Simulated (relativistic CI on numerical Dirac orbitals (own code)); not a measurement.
# Calculated levels, Og¹³⁺

Method of calculation: Dirac-Coulomb-Breit CI, separate exchange-only KLI orbitals for each configuration, a model potential for QED, unscaled Slater integrals (own radial code, finite nucleus).

Configuration list (outside the closed core [Xe] 4f14 5d10 6s2): 5f¹⁴6p⁶6d⁵, 5f¹⁴6p⁶6d⁴7s, 5f¹⁴6p⁶6d⁴6f, 5f¹⁴6p⁵6d⁶, 5f¹⁴6p⁶6d⁴7p, 5f¹⁴6p⁶6d³7s7p, 5f¹⁴6p⁶6d³6f7s, 5f¹⁴6p⁶6d⁴5g, 5f¹⁴6p⁶6d⁴6g, 5f¹⁴6p⁶6d⁴7d, 5f¹⁴6p⁶6d³5g7p, 5f¹⁴6p⁶6d⁴8s, 5f¹⁴6p⁵6d⁵7s, 5f¹⁴6p⁶6d⁴8p, 5f¹⁴6p⁶6d⁴7f, 5f¹³6p⁶6d⁶, 5f¹⁴6p⁶6d⁴9p, 5f¹⁴6p⁶6d³7s², 5f¹⁴6p⁶6d²6f7s², 5f¹⁴6p⁶6d²7s²7p, 5f¹⁴6p⁶6d²5g7s², 5f¹⁴6p⁶6d²6g7s², 5f¹⁴6p⁶6d³7p², 5f¹⁴6p⁶6d²7s7p², 5f¹⁴6p⁶6d²6f7p², 5f¹⁴6p⁶6d²7p³, 5f¹⁴6p⁶6d²5g7p², 5f¹⁴6p⁶6d²6g7p². Double excitations out of closed p, d and f shells are left out; levels of such configurations are missing from the list, as are those of other unlisted configurations, and high levels can miss mixing partners.

The lowest level is 5f¹⁴6p⁶6d⁵ ⁴P5/2, with 27 % of that term; Hund's rules for 5f¹⁴6p⁶6d⁵ give ⁶S with J = 5/2, of which the calculation keeps J, while another term leads.

| No. | Configuration | Term | J | E (eV) | % | jj configuration (%) |
| --- | --- | --- | --- | --- | --- | --- |
| 1 | 5f¹⁴6p⁶6d⁵ | ⁴P | 5/2 | 0.0000 | 27 | 6d5/2 (94) |
| 2 | 5f¹⁴6p⁶6d⁵ | ⁶S | 5/2 | 6.2313 | 38 | 6d3/2^3 6d5/2^2 (90) |
| 3 | 5f¹⁴6p⁶6d⁵ | ⁴G | 7/2 | 8.2208 | 34 | 6d3/2^3 6d5/2^2 (99) |
| 4 | 5f¹⁴6p⁶6d⁵ | ⁴D | 3/2 | 8.3938 | 41 | 6d3/2^3 6d5/2^2 (97) |
| 5 | 5f¹⁴6p⁶6d⁵ | ²H | 11/2 | 8.7359 | 42 | 6d3/2^3 6d5/2^2 (98) |
| 6 | 5f¹⁴6p⁶6d⁵ | ⁴G | 9/2 | 9.3326 | 31 | 6d3/2^3 6d5/2^2 (96) |
| 7 | 5f¹⁴6p⁶6d⁵ | ⁴D | 5/2 | 9.6444 | 30 | 6d3/2^3 6d5/2^2 (92) |
| 8 | 5f¹⁴6p⁶6d⁵ | ⁴P | 1/2 | 9.9618 | 43 | 6d3/2^3 6d5/2^2 (88) |
| 9 | 5f¹⁴6p⁶6d⁵ | ²F | 7/2 | 10.5587 | 39 | 6d3/2^3 6d5/2^2 (96) |
| 10 | 5f¹⁴6p⁶6d⁵ | ²D | 3/2 | 12.7770 | 58 | 6d3/2^3 6d5/2^2 (84) |
| 11 | 5f¹⁴6p⁶6d⁵ | ⁶S | 5/2 | 14.3839 | 31 | 6d3/2^2 6d5/2^3 (88) |
| 12 | 5f¹⁴6p⁶6d⁵ | ⁴D | 7/2 | 15.6955 | 52 | 6d3/2^2 6d5/2^3 (98) |
| 13 | 5f¹⁴6p⁶6d⁵ | ²I | 11/2 | 16.0839 | 51 | 6d3/2^2 6d5/2^3 (98) |
| 14 | 5f¹⁴6p⁶6d⁵ | ⁴G | 9/2 | 16.2547 | 59 | 6d3/2^2 6d5/2^3 (95) |
| 15 | 5f¹⁴6p⁶6d⁵ | ⁴D | 1/2 | 16.5015 | 76 | 6d3/2^2 6d5/2^3 (96) |
| 16 | 5f¹⁴6p⁶6d⁵ | ⁴P | 3/2 | 17.0095 | 51 | 6d3/2^2 6d5/2^3 (96) |
| 17 | 5f¹⁴6p⁶6d⁵ | ²I | 13/2 | 17.1084 | 100 | 6d3/2^2 6d5/2^3 (100) |
| 18 | 5f¹⁴6p⁶6d⁵ | ²F | 5/2 | 17.1204 | 43 | 6d3/2^2 6d5/2^3 (95) |
| 19 | 5f¹⁴6p⁶6d⁵ | ²H | 9/2 | 18.3371 | 52 | 6d3/2^2 6d5/2^3 (99) |
| 20 | 5f¹⁴6p⁶6d⁵ | ²G | 7/2 | 18.4004 | 58 | 6d3/2^2 6d5/2^3 (98) |
| 21 | 5f¹⁴6p⁶6d⁵ | ⁴F | 5/2 | 18.6688 | 64 | 6d3/2^2 6d5/2^3 (97) |
| 22 | 5f¹⁴6p⁶6d⁵ | ²D | 3/2 | 18.9553 | 86 | 6d3/2^2 6d5/2^3 (84) |
| 23 | 5f¹⁴6p⁶6d⁵ | ⁴P | 1/2 | 19.6333 | 41 | 6d3/2^2 6d5/2^3 (81) |
| 24 | 5f¹⁴6p⁶6d⁵ | ²G | 7/2 | 19.8118 | 45 | 6d3/2^2 6d5/2^3 (94) |
| 25 | 5f¹⁴6p⁶6d⁵ | ²G | 9/2 | 21.1909 | 76 | 6d3/2^2 6d5/2^3 (95) |
| 26 | 5f¹⁴6p⁶6d⁵ | ²P | 3/2 | 23.1910 | 72 | 6d3/2^2 6d5/2^3 (94) |
| 27 | 6d⁴(3P)7s | ⁴P | 1/2 | 23.2136 | 46 | 6d3/2^4 7s (91) |
| 28 | 5f¹⁴6p⁶6d⁵ | ²D | 5/2 | 23.5145 | 51 | 6d3/2^2 6d5/2^3 (60) |
| 29 | 5f¹⁴6p⁶6d⁵ | ²F | 5/2 | 24.3158 | 32 | 6d3/2 6d5/2^4 (67) |
| 30 | 5f¹⁴6p⁶6d⁵ | ²F | 7/2 | 25.4595 | 30 | 6d3/2 6d5/2^4 (98) |

Energies count from the lowest computed level. Percentages are summed over parent terms; the parents shown are those of the largest component, closed shells are left out there. Filled j subshells are mostly left out of the jj labels.

The mean weight of the leading LS term, summed over parents, in these 30 levels is 50 %, and that of the leading jj configuration (from the same eigenvectors) 92 %, so jj coupling describes them better and the LS labels are nominal.

At this charge energies of transitions that change n are usually good to better than 1 %, and those within a shell (Δn = 0) to a few per cent. Terms inside the open d or f shell come out 10 to 20 % too wide with unscaled integrals. Levels and lines within the n = 5 or 6 shells can be off by up to 10 % or somewhat more, and those that change n by about 2 %, since core polarisation is missing.

LS names give the leading component of a level, which can be under half, so a name can repeat, a term be missing and a line seem to break the LS rules.

The calculation behind this took 14 s of wall time on one thread of Arm Neoverse V1. The host was shared, so the time is rough.
